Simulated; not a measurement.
Task: Coulomb parameter of the 5f shell of the uranium ion U3+ in the model configuration [Rn] 5f2 6d1, as a second difference U = [E(n + 0.25) + E(n - 0.25) - 2 E(n)] / (0.25)^2 with all orbitals relaxed. "Bare": the charge of the atom changes with n. "Screened": the 6d shell takes up the change at fixed total charge, which measures U(5f,5f) + U(6d,6d) - 2 U(5f,6d). Calculated with a radial shooting solver on a logarithmic mesh with Libxc functionals: scalar-relativistic Kohn-Sham, PBE, spin-unpolarised, spherical densities, point nucleus. Estimate both.

Result: U(bare) = 13.754 eV, U(screened by 6d) = 2.237 eV, against the Slater integral F0(5f,5f) = 18.300 eV with frozen orbitals.

Time and hardware: 5 timed runs behind this took 0.28 to 0.3 s of wall time each (median 0.29 s), on one thread (processor not recorded).
